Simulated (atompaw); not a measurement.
## Zr: PAW (atompaw) pseudisation with PBEsol, scalar-relativistic reference atom.

| Property | Result |
| --- | --- |
| Element | Zr (Z = 40) |
| Generator | atompaw 4.2.0.5 |
| Type | PAW |
| Functional | PBEsol |
| Relativity | scalar-relativistic |
| Frozen core | [Kr] |
| Valence charge | 4 |
| Reference configuration | 4d2 5s1.75 5p0.25 |
| Partial waves | 5s (bound): rc 3.00 bohr; 5s channel at 3.75 Ry: rc 3.00 bohr; 5p (bound): rc 3.00 bohr; 5p channel at 1.2 Ry: rc 3.00 bohr; 4d (bound): rc 3.00 bohr; 4d channel at 0.15 Ry: rc 3.00 bohr; 4f channel at -0.1 Ry: rc 3.00 bohr; 4f channel at 2 Ry: rc 3.00 bohr |
| Local potential | troulliermartins scheme with l = 4 at 0 Ry, radius 2.55 bohr |
| Core correction | smooth core density matched at 2.85 bohr |
| Augmentation charge | besselshape compensation charge, radius 2.50 bohr; PAW radius 3.00 bohr; waves and projectors: custom polynom vanderbiltortho |

All-electron outer shells of the reference configuration (PBEsol, scalar-relativistic, ld1.x):

| shell | level (eV) | outermost node (bohr) | outermost maximum (bohr) |
| --- | --- | --- | --- |
| 4s | -54.78 | 0.55 | 1.08 |
| 4p | -32.75 | 0.56 | 1.17 |
| 5s | -4.66 | 1.47 | 3.15 |
| 4d | -3.89 | 0.58 | 1.61 |
| 5p | -1.61 | 1.70 | 4.10 |

(1) Does the generator finish with these settings?

Results:

(1) No. atompaw 4.2.0.5 stopped with "atompaw: The overlap operator has at least one negative eigenvalue!": the overlap operator built from these waves and projectors is not positive definite.

Time and hardware: the atompaw run behind this lasted 12 s of wall time on one thread (processor not recorded).
